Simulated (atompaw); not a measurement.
# Building the PAW (atompaw) potential for mercury (LDA (PW92), scalar-relativistic).

atompaw 4.2.0.5 input, output lines left out:

```
Hg 80
LDA-PW scalarrelativistic loggrid 2001 logderivrange -7 5 301
6 6 5 4 0 0
6 0 1.75
6 1 0.25
0 0 0
c
c
c
c
c
v
c
c
c
v
v
c
c
v
c
2
2.30 1.90 1.70 1.80
y
2
n
n
y
-0.05
n
custom rrkj gramschmidtortho sinc
bessel
2.30
2.30
1.80
0.55
2.30
1.95
```

Problem. Does the generator finish with these settings?

Solution. Yes, a potential is produced.

Problem. Estimate the cutoffs (Ry, on a coarse ladder) from which the occupation-weighted sum of valence levels, in a spherical-Bessel basis at the reference potential, stays within 10 and 1 mRy of its value at 400 Ry.

Solution. 35 Ry and 230 Ry.

Problem. Does the potential have ghost states?

Solution. No extra level below or beside the all-electron valence levels (s, p, d, f tested).

Problem. Is the overlap operator S = 1 + Σ q|β⟩⟨β| positive definite (Bessel basis up to 400 Ry)?

Solution. Yes: its lowest eigenvalue is 0.06 (p channel).

Time and hardware: the atompaw run behind this took 9.5 s of wall time on one thread (processor not recorded).
